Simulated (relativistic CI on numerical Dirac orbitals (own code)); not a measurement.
# Pa3+: 6p photoemission

Computed with this model: Dirac-Coulomb-Breit CI, KLI orbitals optimised for each configuration, QED by a radiative potential, multiplet model of photoemission in the sudden approximation, unscaled Slater integrals; configurations [Rn] 5f2 → [Xe] 4f14 5d10 5f2 6s2 6p5; 300 K; Lorentzian 0.56 eV and Gaussian 0.5 eV FWHM. Energies are those of the free ion, without screening or charge transfer. The energies are binding energies and can lie tens of eV above those of solids. S is read from ⟨S²⟩ = S(S + 1).

free ion: ground-state S = 0.95, centroid 49.44 eV. Peaks (eV, height): 45.0 (46), 46.3 (100), 55.0 (53), 57.3 (35).

Strongest unbroadened transitions for free ion:

```csv
Energy (eV),Relative strength
44.72,47.4
45.18,31.5
45.70,5.6
46.12,100.0
46.29,4.3
46.34,9.6
46.54,69.6
47.10,4.7
47.53,23.6
47.59,2.8
47.93,3.1
48.71,4.2
48.83,5.6
55.03,86.7
55.94,2.9
56.76,8.8
57.29,49.3
57.80,8.2
```
